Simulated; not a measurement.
`C[S][Ti]([Cl])([Cl])[Cl]` + H₂S → `[SH][Ti]([Cl])([Cl])[Cl]` + CH₃SH at 700 K and 1 bar (ligand exchange at a Ti–S bond).

Calculated with an electronic-structure code (gas phase, PBE0-D4/def2-TZVP geometries, no zero-point term in ΔE). CBS: MP2 limit from def2 TZ/QZ plus the TZ coupled-cluster correction, frozen cores. This one scheme is used for every species. For Ti outer-core shells are correlated without core-valence functions, which leaves a few kJ/mol of doubt a bond. Scalar relativity is left out up to krypton. One conformer a species, not always the lowest.

```tsv
species	CCSD(T)/CBS energy (Eh)	H − E (kJ/mol)	S (J/(mol·K))
`C[S][Ti]([Cl])([Cl])[Cl]`	-2666.12638	202.0	560.4
H₂S	-398.97279	64.8	236.9
`[SH][Ti]([Cl])([Cl])[Cl]`	-2626.86635	105.9	489.9
CH₃SH	-438.22835	160.2	309.0
```

H − E and S are ideal-gas, rigid-rotor, harmonic terms from PBE0-D4/def2-TZVP, for one conformer and one mirror image of each species. 1 Eh = 2625.50 kJ/mol, R = 8.31446 J/(mol·K).

Problem. By hand: ΔE, ΔH, ΔS and ΔG.

Solution. ΔE = (-2626.86635) + (-438.22835) − (-2666.12638) − (-398.97279) = 0.00447 Eh = 11.7 kJ/mol. Δ(H − E) = 105.9 + 160.2 − 202.0 − 64.8 = -0.7, so ΔH = 11.0 kJ/mol. ΔS = 489.9 + 309.0 − 560.4 − 236.9 = 1.6 J/(mol·K). ΔG = 11.0 − 700 × (1.6)/1000 = 9.9 kJ/mol.

Problem. By hand: the equilibrium constant, and the temperature at which ΔG would vanish if ΔH and ΔS stayed fixed.

Solution. log₁₀ K = −ΔG/(RT ln 10) = -0.7. ΔG = 0 at ΔH/ΔS = 6875 K, far beyond where these terms or the molecules hold.

The number of gas molecules stays the same, so ΔS is small and ΔH decides. A doubt of 5 kJ/mol in ΔE shifts log₁₀ K by 0.4 here. Other conformers and mirror images would add mixing entropy, several J/(mol·K) or more a flexible species. Modes under 60 cm⁻¹, often nearly free rotors, make the harmonic entropy too high. These are equilibria of isolated gas molecules and say nothing of rates. Largest T1 diagnostic: 0.026 (customary marks: 0.02 for closed shells, 0.045 for open ones).

Wall-clock times of runs on species here (3 to 9 atoms): PBE0-D4/def2-TZVP relaxation (4 runs), 0.6 to 44 s each; PBE0-D4/def2-TZVP vibrational analysis (4 runs), 2.9 s to 3.7 min each. They ran on 2 to 8 threads of Arm Neoverse V2 or Intel Xeon 6975P-C (where recorded). Some hosts were shared, so the times are rough. The program was a development build.
